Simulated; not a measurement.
```yaml
crystal:
  periodic: [false, false, false]
  atoms:
    - {symbol: C, position_ang: [-1.534555, 0.069002, 0.486424]}
    - {symbol: B, position_ang: [-0.069745, 0.291687, -0.140471]}
    - {symbol: C, position_ang: [1.130812, 0.492696, 0.915542]}
    - {symbol: N, position_ang: [0.269606, -1.196583, -0.924987]}
    - {symbol: O, position_ang: [-0.087030, 1.223975, -1.243298]}
    - {symbol: H, position_ang: [-1.841016, 0.969200, 1.027726]}
    - {symbol: D, position_ang: [-1.591109, -0.760439, 1.201958]}
    - {symbol: H, position_ang: [-2.297643, -0.101374, -0.283145]}
    - {symbol: H, position_ang: [0.982907, 1.421878, 1.475583]}
    - {symbol: H, position_ang: [2.119544, 0.567475, 0.440421]}
    - {symbol: H, position_ang: [1.194258, -0.307199, 1.662422]}
    - {symbol: H, position_ang: [0.185939, -1.998882, -0.309755]}
    - {symbol: H, position_ang: [1.202874, -1.183337, -1.323531]}
    - {symbol: H, position_ang: [-0.396470, -1.292648, -1.685146]}
    - {symbol: H, position_ang: [0.709727, 1.753749, -1.270344]}
basis:
  gaussian: {orbitals: def2-mTZVPP, final_grid: {core_spheres: 20, valence_spheres: 16, degree: 47}}
total_charge: 1
magnetization: {spin_polarized: true, initial_magnetization: 1}
hamiltonian: {xc: {name: wB97X}}
```

```sh
$ dft run in.yaml --threads 4 --pin off --events-out ev --progress --plain --max-ram 10444MiB
```

How does the program answer? (Estimate.)

Computed: The input was rejected before any iteration.
```
Error: YAML parse error: error: line 10 column 16: `D` is not an element symbol (H … Og, case-exact)
 8 |     - {symbol: O, position_ang: [-0.087030, 1.223975, -1.243298]}
 9 |     - {symbol: H, position_ang: [-1.841016, 0.969200, 1.027726]}
10 |     - {symbol: D, position_ang: [-1.591109, -0.760439, 1.201958]}
11 |     - {symbol: H, position_ang: [-2.297643, -0.101374, -0.283145]}
12 |     - {symbol: H, position_ang: [0.982907, 1.421878, 1.475583]}
```
